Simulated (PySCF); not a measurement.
C3H7AlO2 (SMILES C=[CH][Al]([OH])[O]C), singlet, at a GFN2-xTB geometry (such geometries of metal compounds can be far from the true shape).

PySCF was given this input:
```python
from pyscf import gto, scf, dft, solvent

mol = gto.M(
    atom='''
Al    0.228026    0.464488    0.358334
C    -1.600286    0.959361   -0.223346
C    -2.345798    0.179101   -0.992409
H    -2.005900    1.912110    0.103636
H    -3.345041    0.449130   -1.311038
H    -1.985058   -0.776643   -1.341455
O     1.018123    1.545473    1.312144
H     1.519871    2.128604    1.861600
O     0.822329   -0.989814   -0.154017
C     1.271363   -2.224898   -0.618223
H     1.139629   -2.290029   -1.701945
H     2.331658   -2.355980   -0.384915
H     0.705208   -3.032187   -0.145375
''',
    basis='6-31g',
    charge=0,
    spin=0,
    verbose=4,
)

mf = dft.RKS(mol)
mf.xc = 'pbe'
mf = mf.PCM()
mf.with_solvent.method = 'C-PCM'
mf.with_solvent.eps = 4.7113
mf.kernel()
mf.analyze()
```

Task: Give the dipole moment at the level PBE/6-31G, C-PCM(chloroform) in PySCF.

Result: 0.86 D

Task: Predict the total energy from PBE/6-31G, C-PCM(chloroform).

Result: -510.9029 Eh

Task: What number of basis functions does PBE/6-31G, C-PCM(chloroform) give?

Result: 72

Task: What HOMO energy does PBE/6-31G, C-PCM(chloroform) give?

Result: -5.92 eV

Task: Estimate the HOMO-LUMO gap that PBE/6-31G, C-PCM(chloroform) returns for this input.

Result: 4.90 eV
